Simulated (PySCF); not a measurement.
Cl3Se, doublet, geometry from GFN2-xTB (the spin is typed, not shown lowest); PBE0/6-31G, IEF-PCM(water) in PySCF.

Starting point, a job that works:

Input for PySCF:
```python
from pyscf import gto, scf, dft, solvent

mol = gto.Mole()
mol.atom = '''
    Se   -0.327516    0.239898    0.168152
    Cl   -1.561405   -1.688170   -0.064466
    Cl    0.752175    2.008461   -0.832091
    Cl    1.464262   -0.800086    0.560253
'''
mol.basis = '6-31g'
mol.charge = 0
mol.spin = 1
mol.verbose = 4
mol.build()

mf = dft.UKS(mol)
mf.xc = 'pbe0'
mf = mf.PCM()
mf.with_solvent.method = 'IEF-PCM'
mf.with_solvent.eps = 78.3553
mf.kernel()
```

It converges to -3780.90147 Eh.

Edit:
```diff
 mf = mf.PCM()
-mf.with_solvent.method = 'IEF-PCM'
+mf.with_solvent.method = 'IEFPCM-SMD'
 mf.with_solvent.eps = 78.3553
```

Task: What does the program do after this edit?

Result: The model's name is misspelt. The program stops before any SCF cycle: `RuntimeError: Unknown implicit solvent model: IEFPCM-SMD`.

Edit:
```diff
 mf.with_solvent.method = 'IEF-PCM'
-mf.with_solvent.eps = 78.3553
+mf.with_solvent.eps = 1.78
 mf.kernel()
```

Task: What does the program do after this edit?

Result: The optical dielectric constant of water was typed for the static one. The run ends without an error, but with the wrong result: -3780.89578 Eh against -3780.90147 Eh for the correct input (3.57 kcal/mol).

Edit:
```diff
 mf.xc = 'pbe0'
-mf = mf.PCM()
-mf.with_solvent.method = 'IEF-PCM'
-mf.with_solvent.eps = 78.3553
+mf.PCM()
 mf.kernel()
```

Task: Predict the outcome of the edited job.

Result: mf.PCM() returns a new object, which wasn't kept. The run ends without an error, but with the wrong result: -3780.89329 Eh against -3780.90147 Eh for the correct input (5.13 kcal/mol). Signs: the run is plain gas-phase UKS, with no solvent term in the energy.
